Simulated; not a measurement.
Reaction (cleavage of the Si–Si bond): `F[SiH2][SiH](F)F` + `C=N` → `C=N[SiH2]F` + `F[SiH2]F`

Isolated molecules relaxed with PBE0-D4/def2-TZVP; ΔE leaves out vibrations. CCSD(T)/CBS is the MP2 limit (def2-TZVPP, def2-QZVPP) plus CCSD(T) − MP2 in def2-TZVPP, frozen cores. This one scheme is used for every species. Functionals use def2-TZVPP. B3LYP here is the variant with VWN-RPA as its local correlation; programs differ in this. HSE06 is defined as in plane-wave codes. Each species was taken in one conformer, which may not be the lowest.

```
             level  ΔE (kJ/mol)  difference from CCSD(T)/CBS
       LDA (SPW92)        -69.5                          9.5
            PBE-D4        -60.7                         18.3
         revPBE-D4        -61.5                         17.5
           BLYP-D4        -72.4                          6.6
         r2SCAN-D4        -76.3                          2.7
            B97M-V        -73.8                          5.2
           PBE0-D4        -66.8                         12.2
          B3LYP-D4        -76.6                          2.4
        r2SCANh-D4        -77.4                          1.6
        r2SCAN0-D4        -79.2                         -0.2
          HSE06-D4        -66.9                         12.1
      CAM-B3LYP-D4        -81.3                         -2.3
           ωB97X-V        -74.5                          4.5
           ωB97M-V        -82.1                         -3.1
            B2PLYP        -82.9                         -3.9
          PBE-QIDH        -79.2                         -0.2
               PBE        -61.1                         17.9
            revPBE        -58.2                         20.8
              BLYP        -72.4                          6.6
            r2SCAN        -76.4                          2.6
              PBE0        -67.4                         11.6
             B3LYP        -77.3                          1.7
           r2SCAN0        -79.4                         -0.4
             HSE06        -67.5                         11.5
             BHLYP        -85.6                         -6.6
         CAM-B3LYP        -82.0                         -3.0
           LC-ωPBE        -71.3                          7.7
RPA@PBE/def2-TZVPP        -76.7                          2.3
       HF/def2-SVP        -89.5                        -10.5
      MP2/def2-SVP        -88.3                         -9.3
  CCSD(T)/def2-SVP        -78.4                          0.6
    MP2/def2-TZVPP        -90.4                        -11.4
SCS-MP2/def2-TZVPP        -89.2                        -10.2
   CCSD/def2-TZVPP        -80.5                         -1.5
CCSD(T)/def2-TZVPP        -79.6                         -0.6
     HF/def2-QZVPP        -93.9                        -14.9
SCS-MP2/def2-QZVPP        -89.1                        -10.1
      HF/CBS(def2)        -94.0                        -15.0
     MP2/CBS(def2)        -89.8                        -10.8
    CCSD/CBS(def2)        -79.9                         -0.9
       CCSD(T)/CBS        -79.0                            0
```

Largest T1 diagnostic among the species: 0.013.

From PBE to PBE0 (25 % exact exchange), in def2-TZVPP and without D4, ΔE moves by −6.3 kJ/mol. Leaving LDA and LC-ωPBE aside and taking each functional with its dispersion term where it has one, the values, not all of them listed here, spread over 22.8 kJ/mol, from BHLYP-D4 to PBE-D4. LDA lies −8.4 kJ/mol from PBE without D4.

CCSD(T)/CBS has its own doubt, a few kJ/mol and more with outer-core shells, so smaller differences from it don't rank the levels.

Wall times of runs on species here (5 to 8 atoms): BLYP-D4/def2-TZVPP single point (4 runs), 0.45 to 1.6 s each; PBE-D4/def2-TZVPP single point (4 runs), 0.55 to 1.9 s each; B3LYP-D4/def2-TZVPP single point (4 runs), 0.75 to 2.7 s each; r2SCAN0-D4/def2-TZVPP single point (4 runs), 1.1 to 3.6 s each; MP2/def2-QZVPP single point (2 runs), 9.5 to 12 s each; PBE0-D4/def2-TZVP vibrational analysis (4 runs), 4.1 to 81 s each. They ran on 2 to 4 threads of AMD EPYC 7B13 or Arm Neoverse V2 (where recorded). Some hosts were shared, so the times are rough. The program was a development build.
